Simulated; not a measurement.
Values are calculated unless marked as measured or tabulated.
Ca XV, 6 electrons, occupied as [He] 2s2 2p1.5 3p0.5 (fractional occupations, a model configuration). Level of theory: scalar-relativistic Kohn-Sham, MS2 meta-GGA, spin-unpolarised, spherical densities, finite nucleus; meta-GGA in the generalised Kohn-Sham scheme; Fermi nuclear charge, rms radius 3.4776 fm (a radial shooting solver on a logarithmic mesh with Libxc functionals).

Normalised radial functions P(r) = r R(r), r in bohr:

| r | 1s | 3p |
|---|---|---|
| 0.006029 | 0.9610 | 0.0056 |
| 0.007483 | 1.1559 | 0.0085 |
| 0.009362 | 1.3896 | 0.0129 |
| 0.01162 | 1.6448 | 0.0194 |
| 0.01454 | 1.9369 | 0.0292 |
| 0.01804 | 2.2366 | 0.0433 |
| 0.02257 | 2.5509 | 0.0645 |
| 0.02801 | 2.8350 | 0.0937 |
| 0.03505 | 3.0779 | 0.1362 |
| 0.04349 | 3.2248 | 0.1922 |
| 0.05398 | 3.2473 | 0.2656 |
| 0.06753 | 3.1052 | 0.3614 |
| 0.08382 | 2.7952 | 0.4700 |
| 0.1049 | 2.3136 | 0.5905 |
| 0.1301 | 1.7530 | 0.6947 |
| 0.1628 | 1.1633 | 0.7557 |
| 0.2021 | 0.6773 | 0.7252 |
| 0.2528 | 0.3207 | 0.5532 |
| 0.3138 | 0.1261 | 0.2295 |
| 0.3925 | 0.0360 | -0.2467 |
| 0.4872 | 0.0075 | -0.7542 |
| 0.6095 | 0.0009 | -1.1565 |
| 0.7564 | 0.0001 | -1.2703 |
| 0.9388 | 0.0000 | -1.0769 |
| 1.175 | 0.0000 | -0.6831 |
| 1.458 | 0.0000 | -0.3217 |
| 1.824 | 0.0000 | -0.0997 |
| 2.263 | 0.0000 | -0.0204 |

1s: eigenvalue -4622.0 eV, 0 radial nodes, <r> = 0.0764 bohr, 90 % of the charge inside 0.136 bohr. 3p: eigenvalue -347.95 eV, 1 radial node at r = 0.352 bohr, <r> = 0.780 bohr, 90 % of the charge inside 1.15 bohr.

The run behind this took 0.03 s of wall time on one thread (processor not recorded).
